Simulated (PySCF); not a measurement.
Job file and geometry (Å, from GFN2-xTB) of an NMR shielding run on SMILES C=C[B-](C)(C)[PH3+], C₄H₁₂BP, GIAO PBE0/pcSseg-1 NMR shielding, non-relativistic, gas phase in PySCF 2.14.0, density-fitted response routines; density fitting, a coarse starting grid and PySCF grid level 2 are the driver's defaults:

```
$ OMP_NUM_THREADS=1 python probes_run.py task.json out

{"job": {"kind": "nmr", "xc": "PBE0", "basis": "pcSseg-1"}, "charge": 0, "multiplicity": 1}
C      1.943078     0.825481     1.093026
C      1.349619    -0.282491     0.677738
B     -0.052454    -0.390441    -0.071770
C     -1.200637    -1.177991     0.778328
C      0.062512    -0.874636    -1.625707
P     -0.800999     1.459839    -0.229171
H      2.899005     0.843667     1.595806
H      1.484402     1.800786     0.942199
H      1.871985    -1.215953     0.864106
H     -1.347029    -0.757194     1.773835
H     -2.168073    -1.170513     0.273905
H     -0.927507    -2.221324     0.918011
H      0.411498    -1.903068    -1.684852
H     -0.897978    -0.838239    -2.142325
H      0.766116    -0.270673    -2.199815
H     -1.140782     2.240014     0.862068
H     -2.040953     1.484342    -0.840418
H     -0.220563     2.454711    -0.996620
```

**Question.** Write the output of this run.

**Answer.** 
```
coarse grid: 14496 points
cycle   1  E = -525.2720077973  dE =  4.191e-01  |g| = 5.953e-01  |ddm| = 3.593e+00
cycle   2  E = -525.1929670330  dE =  7.904e-02  |g| = 7.924e-01  |ddm| = 1.878e+00
cycle   3  E = -525.3751178414  dE = -1.822e-01  |g| = 1.101e-01  |ddm| = 1.208e+00
cycle   4  E = -525.3778795983  dE = -2.762e-03  |g| = 4.311e-02  |ddm| = 1.258e-01
cycle   5  E = -525.3783380667  dE = -4.585e-04  |g| = 7.579e-03  |ddm| = 3.505e-02
cycle   6  E = -525.3783518273  dE = -1.376e-05  |g| = 1.968e-03  |ddm| = 9.565e-03
cycle   7  E = -525.3783528149  dE = -9.876e-07  |g| = 2.729e-04  |ddm| = 2.289e-03
final grid: 132432 points
cycle   8  E = -525.4121955149  dE = -3.624e-05  |g| = 8.382e-03  |ddm| = 3.163e-02
cycle   9  E = -525.4121859861  dE =  9.529e-06  |g| = 1.022e-02  |ddm| = 2.040e-02
cycle  10  E = -525.4122142941  dE = -2.831e-05  |g| = 1.385e-03  |ddm| = 1.222e-02
cycle  11  E = -525.4122148017  dE = -5.076e-07  |g| = 1.874e-04  |ddm| = 1.405e-03
cycle  12  E = -525.4122148094  dE = -7.625e-09  |g| = 7.451e-05  |ddm| = 2.948e-04
cycle  13  E = -525.4122148108  dE = -1.407e-09  |g| = 1.649e-05  |ddm| = 9.186e-05
cycle  14  E = -525.4122148108  dE = -7.549e-11  |g| = 2.662e-06  |ddm| = 2.518e-05
converged SCF energy = -525.4122148108

GIAO shielding tensors (ppm)
atom      isotropic    diamagn.    paramagn.     s11        s22        s33       span
  0 C       65.269     255.678    -190.410    -41.874     92.303    145.378    187.252
  1 C       21.266     257.295    -236.029   -113.596      9.386    168.010    281.606
  2 B      114.384     179.716     -65.332     99.891    113.350    129.910     30.018
  3 C      177.061     249.211     -72.150    168.311    175.845    187.027     18.716
  4 C      176.885     249.189     -72.304    167.472    176.278    186.905     19.433
  5 P      492.862     968.789    -475.927    462.560    465.394    550.633     88.072
  6 H       26.474      29.491      -3.017     23.721     24.860     30.840      7.119
  7 H       26.934      33.754      -6.820     24.041     25.098     31.664      7.623
  8 H       24.782      31.675      -6.892     21.191     25.464     27.692      6.502
  9 H       31.766      31.125       0.641     27.804     29.893     37.602      9.797
 10 H       31.874      31.453       0.421     28.081     29.972     37.569      9.488
 11 H       31.204      30.784       0.420     27.300     28.177     38.135     10.835
 12 H       31.192      30.754       0.438     27.298     28.205     38.074     10.776
 13 H       31.878      31.447       0.431     28.063     30.022     37.549      9.487
 14 H       31.771      31.116       0.656     27.823     29.863     37.628      9.805
 15 H       28.329      30.713      -2.383     24.176     24.935     35.878     11.702
 16 H       28.791      30.706      -1.915     25.229     25.775     35.369     10.140
 17 H       28.312      30.712      -2.400     24.173     24.901     35.863     11.691
```

Size and cost of the density-fitted run: 169 basis functions, 46 s wall time on 1 thread of an Arm Neoverse N1, shared host; peak memory 0.77 GiB.
